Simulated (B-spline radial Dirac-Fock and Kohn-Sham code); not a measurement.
# Binding energies of Md⁺ at several levels of theory

System: mendelevium as Md⁺, [Rn] 5f11 6d2 7s1 (an excited configuration).

The density-functional columns are spherical, spin-unpolarised Dirac-Kohn-Sham results without Breit or QED terms: −ε is minus the orbital energy of the initial state and ΔSCF the difference of two total energies. The reference in the last column comes from multi-electron Dirac-Fock with separately optimised hole states, Breit and Lamb-shift corrections added in first order. All numbers are from a radial finite-basis atomic code, in eV; a selection of levels is shown. For the 1s level of heavy atoms much of the gap between ΔSCF and the reference is the Breit and QED part, -1027.9 eV here; for other levels the error of the functional can be larger.

| level | PBE −ε | PBE ΔSCF | Dirac-Fock |
| --- | --- | --- | --- |
| 1s | 145782.0 | 146690.5 | 145545.7 |
| 2s | 28258.4 | 28433.5 | 28421.9 |
| 2p1/2 | 27385.2 | 27619.9 | 27462.5 |
| 2p3/2 | 21227.1 | 21395.5 | 21380.2 |
| 3s | 7350.8 | 7402.3 | 7472.0 |
| 3p1/2 | 6940.5 | 6997.3 | 7034.4 |
| 3p3/2 | 5487.4 | 5533.4 | 5588.1 |
| 3d3/2 | 4841.6 | 4898.2 | 4917.0 |
| 3d5/2 | 4564.6 | 4617.9 | 4644.3 |
| 4s | 1981.9 | 2003.5 | 2055.5 |
| 4p1/2 | 1789.4 | 1811.3 | 1851.7 |
| 4p3/2 | 1393.2 | 1412.1 | 1454.0 |
| 4d3/2 | 1089.5 | 1109.0 | 1135.2 |
| 4d5/2 | 1019.6 | 1038.3 | 1065.0 |
| 5s | 470.1 | 480.7 | 500.3 |
| 5p1/2 | 389.9 | 400.2 | 414.2 |
| 5p3/2 | 286.2 | 295.5 | 311.9 |
| 5d3/2 | 168.5 | 177.3 | 184.0 |
| 5d5/2 | 153.1 | 161.7 | 168.6 |
| 5f | 21.66 | 28.86 | 26.25 |
| 6p1/2 | 51.72 | 57.89 | 57.64 |
| 6p3/2 | 34.64 | 40.18 | 39.82 |
| 6d | 8.81 | 12.87 | 11.74 |
| 7s | 11.35 | 14.57 | 13.20 |

Values without a named source are computed, but for edge energies of neutral atoms, which are taken from tables.
